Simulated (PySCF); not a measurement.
# Telling isomers of C$_{7}$H$_{8}$O$_{2}$Si apart by NMR

PySCF 2.14 calculation with shieldings: GIAO PBE0/pcSseg-1 and GFN2-xTB structure; relativity neglected, gas phase, rapidly exchanging positions averaged, one conformer.

δ = σ(ref) − σ, references computed at the same level: TMS for ¹H (31.72 ppm) and ¹³C (186.93 ppm). Where no couplings were computed, multiplicities follow the n + 1 count of equivalent neighbours, and m marks all less simple cases (inequivalent or close neighbours, rings, F or P nearby). Acid and N–H amide carbonyl carbons lie up to 10 ppm further downfield in solution (hydrogen bonding). Shifts are as computed. Against solution values, carbons near 30 ppm lie about +3 ppm off and those near 130 ppm about +5 ppm. Of 1211 compounds with measured shifts, 218 miss one by over three times the rms of a fit or turn the order of signals round; such compounds aren't used in these exercises. OH and NH positions are gas-phase values without hydrogen bonding to other molecules.

(1) Tabulate the signals of `C=CC(=O)C1=CC(=O)[SiH2]C1`, `C[C@@H]1[SiH2]C(=O)[C@H]1C#CC=O`, `C=C=C(C#C[SiH2]C)C(=O)O`, `C=C=C(C#CC)C(=O)[SiH2]O`, `C=C(C=O)[SiH2]c1ccco1` and their relative energies.

(2) What is the quickest way to tell C=CC(=O)C1=CC(=O)[SiH2]C1 from C=C(C=O)[SiH2]c1ccco1?

(3) What is the quickest way to tell C[C@@H]1[SiH2]C(=O)[C@H]1C#CC=O from C=C=C(C#C[SiH2]C)C(=O)O?

(4) What is the quickest way to tell C[C@@H]1[SiH2]C(=O)[C@H]1C#CC=O from C=C(C=O)[SiH2]c1ccco1?

## Answers

(1) 
```json
{"SMILES": "C=CC(=O)C1=CC(=O)[SiH2]C1", "carbon types": "3×C 2×CH 2×CH2", "δC": "241.2, 198.2, 180.3, 146.8, 142.8, 139.9, 12.8", "δH": "7.23 (m, 1H), 7.01 (m, 1H), 6.59 (s, 1H), 6.38 (m, 1H), 4.18 (m, 2H), 2.31 (m, 2H)", "E rel. (kcal/mol)": "0.8"}
{"SMILES": "C[C@@H]1[SiH2]C(=O)[C@H]1C#CC=O", "carbon types": "3×C 3×CH 1×CH3", "δC": "235.0, 181.4, 101.4, 91.7, 67.2, 26.1, 20.8", "δH": "9.61 (s, 1H), 5.28 (m, 1H), 5.02 (m, 1H), 3.58 (m, 1H), 2.32 (m, 1H), 1.65 (d, 3H)", "E rel. (kcal/mol)": "43.3"}
{"SMILES": "C=C=C(C#C[SiH2]C)C(=O)O", "carbon types": "5×C 1×CH2 1×CH3", "δC": "239.7, 169.5, 105.9, 103.5, 91.2, 85.8, -5.1", "δH": "6.27 (br s, 1H), 5.70 (s, 2H), 4.56 (q, 2H), 0.36 (t, 3H)", "E rel. (kcal/mol)": "25.2"}
{"SMILES": "C=C=C(C#CC)C(=O)[SiH2]O", "carbon types": "5×C 1×CH2 1×CH3", "δC": "236.5, 234.3, 103.7, 97.4, 84.7, 76.3, 5.7", "δH": "5.62 (s, 2H), 5.22 (s, 2H), 2.34 (br s, 1H), 2.23 (s, 3H)", "E rel. (kcal/mol)": "30.6"}
{"SMILES": "C=C(C=O)[SiH2]c1ccco1", "carbon types": "2×C 4×CH 1×CH2", "δC": "202.6, 157.0, 155.9, 155.8, 154.1, 131.1, 117.3", "δH": "9.91 (s, 1H), 7.94 (m, 1H), 7.23 (m, 1H), 7.02 (m, 1H), 7.02 (m, 1H), 6.77 (m, 1H), 5.04 (s, 2H)", "E rel. (kcal/mol)": "0.0"}
```

Energies are electronic energies at PBE0/pcSseg-1 on these geometries, without zero-point or thermal terms, each for the one conformer computed, which needn't be the lowest.

(2) Both give the same number of carbon signals, but DEPT or the intensities differ. The first has a carbonyl carbon (C) at 241.2 ppm, the second an aldehyde carbonyl carbon (CH) at 202.6 ppm. In the proton spectra the most deshielded non-exchanging signals are 7.23 (m, 1H) and 9.91 (s, 1H).

(3) Both give the same number of carbon signals, but DEPT or the intensities differ. The first has an aldehyde carbonyl carbon (CH) at 181.4 ppm, the second a carboxylic acid carbon (C) at 169.5 ppm. Their most deshielded carbons lie at 235.0 and 239.7 ppm. In the proton spectra the most deshielded non-exchanging signals are 9.61 (s, 1H) and 5.70 (s, 2H).

(4) Both give the same number of carbon signals, but DEPT or the intensities differ. The first has a carbonyl carbon (C) at 235.0 ppm, the second a β carbon of a C=C–C=O unit (CH2) at 157.0 ppm. Their most deshielded carbons lie at 235.0 and 202.6 ppm.

Run times: 5 timed runs behind this (PBE0/pcSseg-1 NMR shielding; inputs of 18 atoms) needed 53 to 90 s of wall time each (median 56 s), on one thread of various Arm Neoverse and Intel Xeon processors. The hosts were shared with other jobs.
